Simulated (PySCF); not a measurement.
## CmCl at ROHF

Level: ROHF. PySCF, spin-free X2C with a Gaussian nucleus, basis sets Cm ANO-RCC-VDZP, Cl ANO-RCC-VDZP.

For CmCl, the state is octet, about 7.0 electrons in the 5f shell (Mulliken), the bond length is 2.576 Å and the harmonic wavenumber is 294 cm⁻¹. The force constant is 1.56 mdyn/Å, the rotational constant Be is 0.08295 cm⁻¹ and the anharmonicity ωexe is 0.860 cm⁻¹. The vibration–rotation constant αe is 0.000329 cm⁻¹ and the bond order (Mayer) is 0.75. The dipole moment (positive dipole means Cm(−)Cl(+)) is -4.23 D.

Spin–orbit coupling is left out, which matters for elements this heavy, above all for dissociation energies. Hartree–Fock leaves out correlation, which carries a large part of most bond energies and some tenths to 1 eV of ionisation energies. With d or f electrons several states lie close, and the lowest PBE0 determinant need not be the measured ground state.
